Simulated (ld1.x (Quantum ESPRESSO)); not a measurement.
## Scattering properties, TM potential for U

| Quantity | Value |
| --- | --- |
| Element | U |
| Generator | ld1.x (Quantum ESPRESSO) 7.5 |
| Type | norm-conserving Troullier–Martins (Kleinman–Bylander form) |
| Functional | PW91 |
| Relativity | fully relativistic |
| Frozen core | [Xe] 4f14 5d10 6s2 |
| Valence charge | 12 |
| Reference configuration | 5f3 6p6 6d1 7s2 7p0 |
| Partial waves | 6p (bound): rc 2.55 bohr; 6d (bound): rc 2.90 bohr; 5f (bound): rc 1.70 bohr; 7s (bound): rc 3.65 bohr |
| Local potential | the s channel |
| Core correction | a·sin(br)/r model core inside 1.70 bohr |

Open shells are filled in proportion to 2j + 1 (rel_dist='average').

The phase is arctan(r·u′/u) with u = r·R(r), unwrapped; energies in Ry, scanned from -4 to 5 Ry. A pole is an energy at which the radial function vanishes at the test radius. The pseudo phase is shifted by a multiple of π to meet the all-electron one at the reference energy, and phase errors are pseudo minus all-electron; the curves can meet again beyond the range given. Levels narrower than the energy grid can be missing from the lists of poles.

```tsv
channel	radius (bohr)	reference energy (Ry)	poles, all-electron	poles, pseudo	unbroken range about the reference energy with phases within 0.05 rad	phase error 1 Ry above the reference energy (rad)
s	3.94	-0.31	-3.50, 0.59, 4.80	0.54, 3.08	-3.5 to 1.2	-0.017
p1/2	3.94	-2.20	-2.19, 1.26	-2.19, 2.01	below -0.6	+0.010
p3/2	3.94	-1.55	-1.51, 1.74	-1.51, 2.39	below -0.3	+0.024
d3/2	3.94	-0.20	0.12, 3.20	0.12, 3.86	below 0.9	+0.039
d5/2	3.94	-0.16	0.20, 3.33	0.21, 3.97	below 1.0	+0.031
f5/2	3.94	-0.27	-0.25, 2.11	-0.25, 3.05	below 0.3	+0.327
f7/2	3.94	-0.21	-0.18, 2.15	-0.18, 3.08	below 0.3	+0.401
```

Phases in the d5/2 channel:

```csv
E (Ry),all-electron,pseudo
-4.00,1.441,1.442
-3.76,1.437,1.437
-3.52,1.432,1.433
-3.28,1.427,1.427
-3.04,1.421,1.421
-2.80,1.414,1.415
-2.56,1.407,1.407
-2.32,1.397,1.398
-2.08,1.386,1.387
-1.84,1.373,1.373
-1.60,1.356,1.357
-1.36,1.333,1.334
-1.12,1.301,1.302
-0.88,1.248,1.250
-0.64,1.145,1.147
-0.40,0.813,0.817
-0.16,-0.842,-0.842
0.08,-1.474,-1.471
0.32,-1.634,-1.627
0.56,-1.730,-1.717
0.80,-1.826,-1.798
1.04,-1.965,-1.903
1.28,-2.267,-2.081
1.52,-3.135,-2.501
1.76,-4.058,-3.450
2.00,-4.377,-4.120
2.24,-4.511,-4.373
2.48,-4.585,-4.492
2.72,-4.634,-4.562
2.96,-4.670,-4.608
3.20,-4.698,-4.641
3.44,-4.723,-4.668
3.68,-4.747,-4.689
3.92,-4.771,-4.708
4.16,-4.797,-4.726
4.40,-4.828,-4.742
4.64,-4.869,-4.759
4.88,-4.930,-4.777
```

Cost: the calculation behind this needed 4.8 s on one thread (processor not recorded).
